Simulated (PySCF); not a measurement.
Geometry (Å), atoms numbered from 1 in this order:
```xyz
19

Ru    0.132    0.283   -0.350
C    -1.107    0.321    1.510
C    -0.092    1.332    1.599
C     1.175    0.691    1.573
C     0.959   -0.724    1.466
C    -0.449   -0.941    1.445
H    -2.184    0.484    1.547
H    -0.263    2.404    1.692
H     2.143    1.187    1.642
H     1.729   -1.495    1.465
H    -0.942   -1.912    1.399
C     1.701    0.420   -1.397
O     2.671    0.512   -1.983
C    -0.719    1.649   -1.342
O    -1.239    2.498   -1.891
P    -0.714   -1.334   -1.778
H    -2.085   -1.657   -1.639
H    -0.133   -2.623   -1.702
H    -0.645   -1.102   -3.172
```

Total charge +1.

Geometry: PBE0-D3(BJ)/def2-SVP; GIAO shifts from PySCF, gas phase, scalar relativity only through the core potential, averaged over equivalent atoms.

At wB97X-D/pcSseg-1 (def2-TZVP on Ru) (257 basis functions, 3.2 min wall time on 1 thread of an Arm Neoverse N1, shared host):
```csv
atoms,δ (ppm)
C12/C14,218.7
C2/C3/C4/C5/C6,93.1
H7/H8/H9/H10/H11,5.45
H17/H18/H19,4.52
O13/O15,436.7
P16,-137.4
```

References, each an isolated molecule treated in the same way: ¹³C (184.54 ppm) and ¹H (31.38 ppm) vs TMS; H2O for ¹⁷O (333.19 ppm); ³¹P (307.18 ppm) vs H3PO4.

Predict the values at PBE0/pcSseg-1 (def2-TZVP on Ru) on the same geometry.

Answers


| atoms | δ at PBE0/pcSseg-1 (def2-TZVP on Ru) | change |
| --- | --- | --- |
| C12/C14 | 216.0 | -2.7 |
| C2/C3/C4/C5/C6 | 93.4 | +0.3 |
| H7/H8/H9/H10/H11 | 5.50 | +0.05 |
| H17/H18/H19 | 4.66 | +0.14 |
| O13/O15 | 434.5 | -2.2 |
| P16 | -136.2 | +1.2 |

Shifts are taken against calculated references (same method and geometry level): TMS for ¹³C (184.41 ppm), ¹H (31.27 ppm); H2O for ¹⁷O (334.56 ppm); H3PO4 for ³¹P (310.13 ppm).

The largest change is at C12/C14 (carbon bonded to O, Ru). Cost: 257 basis functions, 3.1 min wall time on 1 thread of an Arm Neoverse N1, shared host.

Ru is described by an effective core potential, so it has no shielding of its own here; spin–orbit effects on the atoms bonded to it, which can be large, are absent, and the values of these neighbours are rough. The averaged C atoms aren't alike in the static structure (σ from 80 to 100 ppm); the average presumes fast exchange among these sites. Unscaled 17O shifts of doubly bonded oxygen tend to come out too high, by tens of ppm or more. Experimental scales use liquid or dissolved standards, which lie at an offset from isolated H2O (liquid H2O: subtract about 36 ppm) and H3PO4.
